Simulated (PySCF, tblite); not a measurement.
Isomers of C2H12OSSi4. Method: GFN2-xTB as coded in tblite; computed harmonic values from a numerical Hessian at the method's own geometry, unscaled. This tight-binding method is rough: wavenumbers can miss measured ones by several per cent, in bad cases by 10 to 20. Modes of hydrogen on silicon can be 10 to 20 % off. One conformer each.

Electronic energies: PBE0/pcSseg-1 single points on the GFN2-xTB geometries (PySCF, gas phase).

```tsv
SMILES	electronic energy, lowest = 0 (kcal/mol)
CO[SiH2][Si@@]1([SiH3])[SiH2]CS1	0.0
CC(=O)[SiH2][Si@H]([SiH3])S[SiH3]	3.3
[SiH3]/C=C(/[SiH3])O[SiH2]S[SiH3]	2.0
O=C([SiH3])[SiH2][C@@H]([SiH3])S[SiH3]	39.8
```

Question: How do GFN2-xTB zero-point energies change the relative energies?

Answer: 
```json
{"SMILES": "CO[SiH2][Si@@]1([SiH3])[SiH2]CS1", "ZPE (kcal/mol)": "79.6", "of it from modes above 1550 cm⁻¹": "43.2", "electronic (kcal/mol)": "0.0", "with ZPE, lowest = 0 (kcal/mol)": "4.2", "lowest mode (cm⁻¹)": "33", "rings": "1"}
{"SMILES": "[SiH3]/C=C(/[SiH3])O[SiH2]S[SiH3]", "ZPE (kcal/mol)": "73.4", "of it from modes above 1550 cm⁻¹": "42.6", "electronic (kcal/mol)": "2.0", "with ZPE, lowest = 0 (kcal/mol)": "0.0", "lowest mode (cm⁻¹)": "11", "rings": "0"}
{"SMILES": "CC(=O)[SiH2][Si@H]([SiH3])S[SiH3]", "ZPE (kcal/mol)": "76.0", "of it from modes above 1550 cm⁻¹": "44.2", "electronic (kcal/mol)": "3.3", "with ZPE, lowest = 0 (kcal/mol)": "3.9", "lowest mode (cm⁻¹)": "24", "rings": "0"}
{"SMILES": "O=C([SiH3])[SiH2][C@@H]([SiH3])S[SiH3]", "ZPE (kcal/mol)": "72.3", "of it from modes above 1550 cm⁻¹": "42.7", "electronic (kcal/mol)": "39.8", "with ZPE, lowest = 0 (kcal/mol)": "36.7", "lowest mode (cm⁻¹)": "8i", "rings": "0"}
```

The zero-point energies span 7.3 kcal/mol, from `O=C([SiH3])[SiH2][C@@H]([SiH3])S[SiH3]` to `CO[SiH2][Si@@]1([SiH3])[SiH2]CS1`. Slightly imaginary modes are left out of the zero-point energy: `O=C([SiH3])[SiH2][C@@H]([SiH3])S[SiH3]` 7.9i cm⁻¹. With it `[SiH3]/C=C(/[SiH3])O[SiH2]S[SiH3]` becomes the lowest.

Question: And how do the electronic energies of GFN2-xTB itself compare?

Answer: `CO[SiH2][Si@@]1([SiH3])[SiH2]CS1` 36.7; `[SiH3]/C=C(/[SiH3])O[SiH2]S[SiH3]` 0.0; `CC(=O)[SiH2][Si@H]([SiH3])S[SiH3]` 44.1; `O=C([SiH3])[SiH2][C@@H]([SiH3])S[SiH3]` 71.1 kcal/mol, lowest = 0. Against the energies above, taken from the same isomer `CO[SiH2][Si@@]1([SiH3])[SiH2]CS1`, the largest difference is 38.7 kcal/mol.

Wall time of the runs with 20 atoms in the input: PBE0/pcSseg-1 NMR shielding in PySCF (4 runs), 62 s to 2.1 min each. They ran on one thread of various Arm Neoverse processors. Each time covers all that its run computed. The hosts were shared, so the times are rough.
